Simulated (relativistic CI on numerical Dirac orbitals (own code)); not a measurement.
Computed by Dirac-Coulomb-Breit CI, orbitals from a KLI potential per configuration, QED by a radiative potential, unscaled Slater integrals (own radial code, finite nucleus).

The strongest absorption lines from the ground level of an ion, among the configurations computed and to levels below about 7250 eV (vacuum wavelength in nm, gf): 0.19812 (0.33), 0.24883 (1.3), 0.25391 (0.12), 0.26520 (4.7), 0.27911 (3.8), 0.30989 (0.41), 0.32539 (0.29), 0.34538 (0.22).

Q: Which ion is it?
A. Db LXXVIII
B. Fr LX
C. Rg LXXXIV
D. Es LXXII

A: D. Es LXXII has 28 electrons and the ground level 3s2.3p6.3d10 1S_0; the strongest line goes to 3s2.3p6.3d9.4f 1P°_1. The pattern of lines fixes the number of electrons, and along that sequence the line energies rise steadily with the charge (about as its square where n changes within one kind of shell, about linearly where n is kept but much faster in heavy ions where fine structure, which grows about as Z⁴, sets the gap, and irregularly where shells cross), which fixes Z. Configurations outside the model, such as inner-shell arrays, can give stronger lines. At this charge energies of transitions that change n are usually good to better than 1 %, and those within a shell (Δn = 0) to a few per cent.

LS names give the leading component of a level, which can be under half, so a name can repeat, a term be missing and a line seem to break the LS rules.

Run time: the calculation behind this took 0.67 s (wall time) on one thread (processor not recorded).
